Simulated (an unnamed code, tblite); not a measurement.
Forces on cis-Si(SMe2)2F4 (C₄H₁₂F₄S₂Si) at its PBE-D4/def2-SVP geometry. The state is a singlet with charge 0.

The xTB rows come from tblite.

GFN1-xTB (tblite), largest force 0.84 eV/Å:

```xyz
23
positions Å, forces eV/Å
Si    0.939    0.121    0.215    0.175    0.023    0.040
S    -1.298    0.305    1.415    0.040   -0.002   -0.017
C    -1.110    1.964    2.128    0.185    0.209    0.038
C    -0.937   -0.726    2.866    0.207   -0.137    0.134
H    -0.100    2.052    2.573   -0.621    0.087   -0.114
H    -1.905    2.150    2.875    0.511   -0.082   -0.404
H    -1.196    2.674    1.286    0.002   -0.354    0.468
H     0.061   -0.455    3.260   -0.602   -0.205   -0.034
H    -1.728   -0.600    3.629    0.510   -0.075   -0.406
H    -0.911   -1.769    2.504   -0.055    0.540    0.222
F     2.271   -0.059   -0.754   -0.634    0.106    0.537
S    -0.452   -0.529   -1.815    0.027    0.011    0.032
C     0.415   -2.054   -2.287    0.227   -0.156    0.056
C     0.237    0.636   -3.026    0.205    0.190   -0.039
H     1.506   -1.873   -2.251   -0.569   -0.239   -0.158
H     0.086   -2.384   -3.290    0.252    0.180    0.579
H     0.150   -2.808   -1.525    0.117    0.369   -0.441
H     1.340    0.634   -2.940   -0.589    0.053   -0.239
H    -0.096    0.365   -4.046    0.253    0.173    0.581
H    -0.145    1.634   -2.747    0.176   -0.525   -0.195
F     1.641    0.561    1.649   -0.297   -0.226   -0.750
F     0.719   -1.500    0.575    0.204    0.588   -0.098
F     0.513    1.658   -0.294    0.277   -0.527    0.208
```

GFN2-xTB (tblite), largest force 1.32 eV/Å:

```
Si 0.709 0.091 0.162
S -0.205 0.055 0.248
C 0.143 0.411 0.128
C 0.187 -0.269 0.315
H -0.641 -0.040 -0.204
H 0.509 -0.150 -0.450
H 0.007 -0.382 0.515
H -0.634 -0.146 -0.175
H 0.501 -0.040 -0.481
H -0.055 0.588 0.248
F -1.023 0.160 0.823
S -0.059 -0.089 -0.308
C 0.278 -0.358 -0.032
C 0.233 0.323 -0.219
H -0.655 -0.126 -0.093
H 0.214 0.243 0.616
H 0.135 0.400 -0.482
H -0.662 -0.020 -0.122
H 0.222 0.133 0.646
H 0.200 -0.570 -0.215
F -0.501 -0.355 -1.172
F 0.485 1.044 -0.142
F 0.613 -0.904 0.393
```

PBE-D4/def2-TZVP (unnamed code), largest force 0.57 eV/Å:

```
Si 0.359 0.046 0.082
S 0.060 0.063 0.216
C 0.024 0.123 0.044
C 0.037 -0.080 0.100
H -0.310 -0.008 -0.100
H 0.223 -0.062 -0.209
H -0.005 -0.172 0.251
H -0.305 -0.080 -0.080
H 0.221 -0.027 -0.219
H -0.034 0.273 0.129
F -0.393 0.084 0.400
S 0.160 -0.035 -0.165
C 0.069 -0.111 -0.023
C 0.056 0.091 -0.079
H -0.315 -0.072 -0.043
H 0.090 0.103 0.281
H 0.062 0.179 -0.238
H -0.320 0.000 -0.063
H 0.092 0.067 0.291
H 0.091 -0.266 -0.116
F -0.151 -0.154 -0.525
F 0.123 0.352 -0.059
F 0.166 -0.315 0.125
```

Wall time with 23 atoms in the input: PBE-D4/def2-TZVP single point in the unnamed code, 9 s on 4 threads, on Arm Neoverse V2. The hosts were shared, so the times are rough. The unnamed code was a development build.
